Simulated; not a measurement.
Md43+, 58 electrons, occupied as [Kr] 4d10 4f12. Method: scalar-relativistic Kohn-Sham, PBEsol, spin-polarised, spherical densities, finite nucleus; open shells are filled with parallel spins first (spin-orbit coupling, left out, can overturn this in heavy ions); Fermi nuclear charge, rms radius 5.89 fm (estimated from 0.836 A^(1/3) + 0.57 fm); computed with a radial shooting solver on a logarithmic mesh with Libxc functionals.

Normalised radial functions P(r) = r R(r), r in bohr:

| r | 4s down | 4p down |
|---|---|---|
| 0.001151 | 0.4363 | 0.0209 |
| 0.001298 | 0.4640 | 0.0252 |
| 0.001463 | 0.4920 | 0.0303 |
| 0.00165 | 0.5199 | 0.0365 |
| 0.00186 | 0.5474 | 0.0439 |
| 0.002097 | 0.5738 | 0.0528 |
| 0.002365 | 0.5984 | 0.0634 |
| 0.002666 | 0.6205 | 0.0761 |
| 0.003006 | 0.6389 | 0.0912 |
| 0.003389 | 0.6524 | 0.1092 |
| 0.003821 | 0.6598 | 0.1304 |
| 0.004309 | 0.6595 | 0.1554 |
| 0.004858 | 0.6497 | 0.1848 |
| 0.005477 | 0.6287 | 0.2190 |
| 0.006176 | 0.5943 | 0.2586 |
| 0.006963 | 0.5448 | 0.3040 |
| 0.007851 | 0.4784 | 0.3557 |
| 0.008852 | 0.3935 | 0.4137 |
| 0.009981 | 0.2892 | 0.4778 |
| 0.01125 | 0.1654 | 0.5473 |
| 0.01269 | 0.0234 | 0.6210 |
| 0.01431 | -0.1343 | 0.6967 |
| 0.01613 | -0.3027 | 0.7712 |
| 0.01819 | -0.4749 | 0.8401 |
| 0.0205 | -0.6408 | 0.8974 |
| 0.0233 | -0.7969 | 0.9376 |
| 0.02628 | -0.9078 | 0.9466 |
| 0.02963 | -0.9674 | 0.9181 |
| 0.0334 | -0.9594 | 0.8428 |
| 0.03766 | -0.8696 | 0.7124 |
| 0.04246 | -0.6895 | 0.5221 |
| 0.04788 | -0.4191 | 0.2723 |
| 0.05398 | -0.0711 | -0.0290 |
| 0.06086 | 0.3269 | -0.3638 |
| 0.06862 | 0.7318 | -0.7033 |
| 0.07737 | 1.0871 | -1.0082 |
| 0.08724 | 1.3295 | -1.2318 |
| 0.09836 | 1.3992 | -1.3266 |
| 0.1109 | 1.2537 | -1.2530 |
| 0.125 | 0.8812 | -0.9898 |
| 0.141 | 0.3110 | -0.5444 |
| 0.159 | -0.3850 | 0.0416 |
| 0.1792 | -1.1016 | 0.6945 |
| 0.2021 | -1.7212 | 1.3194 |
| 0.2278 | -2.1421 | 1.8192 |
| 0.2569 | -2.3042 | 2.1177 |
| 0.2896 | -2.2057 | 2.1797 |
| 0.3266 | -1.9003 | 2.0191 |
| 0.3682 | -1.4778 | 1.6938 |
| 0.4151 | -1.0350 | 1.2866 |
| 0.4681 | -0.6491 | 0.8810 |
| 0.5278 | -0.3613 | 0.5399 |
| 0.595 | -0.1766 | 0.2933 |
| 0.6709 | -0.0748 | 0.1395 |
| 0.7564 | -0.0270 | 0.0572 |
| 0.8529 | -0.0081 | 0.0198 |
| 0.9616 | -0.0020 | 0.0057 |

4s down: eigenvalue -3508.6 eV, 3 radial nodes at r = 0.0129, 0.0552, 0.149 bohr, <r> = 0.270 bohr, 90 % of the charge inside 0.385 bohr. 4p down: eigenvalue -2992.5 eV, 2 radial nodes at r = 0.0534, 0.158 bohr, <r> = 0.293 bohr, 90 % of the charge inside 0.420 bohr.

Cost: the calculation behind this took 0.19 s (wall time) on one thread (processor not recorded).
